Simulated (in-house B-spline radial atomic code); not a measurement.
The outermost shell (largest non-relativistic mean radius) with and without relativity; Dirac values are averaged over j. Computed with a radial B-spline atomic code at the basis-set limit: non-relativistic Hartree-Fock and Dirac-Hartree-Fock, averages of the configuration (point nuclei without relativity, finite nuclei with it).

For ions that NIST doesn't list, the configuration is carried over from the isoelectronic series.

```csv
ion,configuration,outermost shell,radius non-relativistic (bohr),radius Dirac (bohr),radius change (%),level non-relativistic (eV),level Dirac (eV),spin-orbit splitting (eV)
Cl4+,[Ne] 3s2 3p1,3p,1.456,1.4549,-0.076529,-66.967,-66.982,0.19558
Cu4+,[Ar] 3d7,?,?,?,?,?,?,?
As4+,[Ar] 3d10 4s1,4s,1.7356,1.7111,-1.4119,-60.913,-61.803,-
Rb4+,[Ar] 3d10 4s2 4p3,?,?,?,?,?,?,?
In4+,[Kr] 4d9,4d,1.0983,1.105,0.60944,-75.210,-74.306,1.0025
Te4+,[Kr] 4d10 5s2,?,?,?,?,?,?,?
Ho4+,[Xe] 4f9,5p,1.4509,1.4115,-2.7142,-75.672,-77.672,6.3363
Au4+,[Xe] 4f14 5d7,5d,1.3608,1.3762,1.1288,-63.734,-62.093,1.9912
Rf4+,[Rn] 5f14,6p,1.5333,1.4089,-8.1095,-73.123,-81.419,23.395
Ts4+,[Rn] 5f14 6d10 7s2 7p1,7p,2.5326,2.3336,-7.8598,-41.475,-44.878,12.135
```

(1) Fill in the row of Cu4+.

(2) Fill in the row of Rb4+.

(3) Fill in the row of Te4+.

Results:

(1) outermost shell: 3d; radius non-relativistic (bohr): 0.79592; radius Dirac (bohr): 0.79864; radius change (%): 0.34147; level non-relativistic (eV): -84.269; level Dirac (eV): -83.764; spin-orbit splitting (eV): 0.36988.

(2) outermost shell: 4p; radius non-relativistic (bohr): 1.5364; radius Dirac (bohr): 1.528; radius change (%): -0.54645; level non-relativistic (eV): -66.943; level Dirac (eV): -67.172; spin-orbit splitting (eV): 1.1685.

(3) outermost shell: 5s; radius non-relativistic (bohr): 1.9735; radius Dirac (bohr): 1.907; radius change (%): -3.3698; level non-relativistic (eV): -54.490; level Dirac (eV): -56.493.

Cost: 20 timed runs behind this took 0.03 to 1.9 s of wall time each (median 0.46 s), on one thread (processor not recorded).
